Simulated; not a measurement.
All-electron atom: Ac3+ in [Xe] 4f14 5d10 6s1 6p6 7p1 (not the ground configuration). All-electron calculation, Dirac Kohn-Sham, revPBE, spin-unpolarised, spherical densities, point nucleus; open shells fill j = l - 1/2 first. Program: a radial shooting solver on a logarithmic mesh with Libxc functionals.

Normalised radial functions P(r) = r R(r) (large component), r in bohr:

r	6p1/2
0.001058	0.0093
0.001696	0.0146
0.002742	0.0239
0.004395	0.0395
0.007047	0.0657
0.01139	0.1058
0.01826	0.1510
0.02927	0.1635
0.0473	0.0649
0.07583	-0.1506
0.1216	-0.2036
0.1965	0.1774
0.315	0.2428
0.505	-0.3982
0.8161	-0.1608
1.308	0.7928
2.098	0.7143
3.39	0.1558
5.435	0.0069
8.713	0.0000

6p1/2: eigenvalue -51.410 eV, 4 radial nodes at r = 0.0553, 0.163, 0.382, 0.881 bohr, <r> = 1.74 bohr, 90 % of the charge inside 2.47 bohr.

Run time: the run behind this took 0.24 s (wall time) on one thread (processor not recorded).
